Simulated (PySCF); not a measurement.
C₂H₅BF₂, SMILES CCB(F)F. Atoms are numbered in the order given.

```xyz
10

B      0.0137     0.6086     0.0000
F     -1.3127     0.7028     0.0000
F      0.6761     1.7622     0.0000
C      0.7652    -0.7662     0.0000
C     -0.1242    -2.0139     0.0000
H      1.4469    -0.7665     0.8721
H      1.4469    -0.7665    -0.8721
H     -0.7773    -2.0386    -0.8864
H     -0.7773    -2.0386     0.8864
H      0.4755    -2.9373     0.0000
```
Charge 0, spin multiplicity 1.

Geometry optimised at TPSSh-D3(BJ)/def2-SVP. Other conformers were not sampled.

The numbers are results of PBE0/def2-TZVP (PySCF), not measurements.

Atomic charges (e):

```
atom  Löwdin  meta-Löwdin  Mulliken    IAO
----  ------  -----------  --------  -----
B1     -0.84         0.66      0.51   0.76
F2      0.33        -0.30     -0.24  -0.32
F3      0.33        -0.30     -0.24  -0.33
C4     -0.25        -0.35     -0.33  -0.46
C5     -0.30        -0.33     -0.35  -0.41
H6      0.17         0.14      0.14   0.17
H7      0.17         0.14      0.14   0.17
H8      0.13         0.12      0.13   0.14
H9      0.13         0.12      0.13   0.14
H10     0.12         0.12      0.13   0.14
```

Computed Mayer and Wiberg (Löwdin basis) orders of the bonds:
```csv
bond,Mayer,Wiberg
B1–F2,1.21,2.08
B1–F3,1.20,2.08
B1–C4,1.05,1.25
C4–C5,0.99,1.27
C4–H6,0.93,0.79
C4–H7,0.93,0.79
C5–H8,0.97,0.90
C5–H9,0.97,0.90
C5–H10,0.97,0.91
```
